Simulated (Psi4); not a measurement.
Here is a job for Psi4.
```
memory 2 GB

molecule mol {
0 2
O     0.044992   -0.010084    1.979471
Si    0.010409   -0.002333    0.457979
Cl    1.758129   -0.614132   -0.479551
Cl   -0.360113    1.842008   -0.418892
Cl   -1.427762   -1.221209   -0.410231
}

set {
  basis 6-31g**
  reference uks
}

energy('b3lyp')
print_variables()
```

### Question
What does this run give for the nuclear repulsion energy, dipole moment, number of basis functions, <S^2>, total energy?

### Answer

```yaml
nuclear_repulsion_energy: 433.0382 Eh
dipole_moment: 0.47 D
number_of_basis_functions: 91
"<S^2>": 0.756
total_energy: -1745.3865 Eh
```

These values belong to the state on which the SCF converged, which isn't shown to be the lowest.
